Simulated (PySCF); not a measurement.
# Substituent effects on chemical shifts

Parent skeleton `[O:1]=[CH:2][CH:3]1[CH2:4][CH2:5][SiH2:6][CH2:7]1`; one hydrogen on atom 5 is replaced by X. Hydrogens on one atom are averaged.

PySCF calculation with PBE0/pcSseg-1 with gauge-including orbitals and geometry: GFN2-xTB; gas phase, non-relativistic Hamiltonian, a single conformation.

Shifts are taken against calculated references (same method and geometry level): ¹⁷O against H2O; TMS for ¹³C, ²⁹Si, ¹H.

(1) Give δ (ppm) for X = CH2CN, CHF2, cPr, ethynyl, allyl.

(2) Which position responds most, and to which substituents?

Answers

(1) 
```tsv
X	SMILES	O1	C2	C3	C4	C5	Si6	C7	H(C2)	H(C3)
CH2CN	N#CC[C@@H]1C[C@H](C=O)C[SiH2]1	687.2	206.4	54.9	39.4	26.1	-23.5	12.1	9.62	2.22
CHF2	O=C[C@@H]1C[SiH2][C@@H](C(F)F)C1	677.4	215.2	54.9	31.1	30.9	-30.5	15.1	10.26	3.31
cPr	O=C[C@@H]1C[SiH2][C@H](C2CC2)C1	675.7	206.9	58.2	39.7	36.7	-27.1	7.3	10.25	2.39
ethynyl	C#C[C@@H]1C[C@H](C=O)C[SiH2]1	694.3	212.5	57.1	40.4	12.3	-20.0	12.6	10.30	3.03
allyl	C=CC[C@@H]1C[C@@H](C=O)C[SiH2]1	677.5	214.2	55.5	37.1	25.5	-25.2	13.4	10.22	3.26
```

(2) C5: from 12.3 ppm with ethynyl to 36.7 ppm with cPr.

Unscaled 17O shifts of doubly bonded oxygen tend to come out too high, by tens of ppm or more. Experimental scales use liquid or dissolved standards, which lie at an offset from isolated H2O (liquid H2O: subtract about 36 ppm).

Run times: 5 timed runs behind this (PBE0/pcSseg-1 NMR shielding; inputs of 19 to 24 atoms) took 42 to 71 s of wall time each (median 53 s), on one thread of Arm Neoverse V2. The hosts were shared with other jobs, which can slow a run.
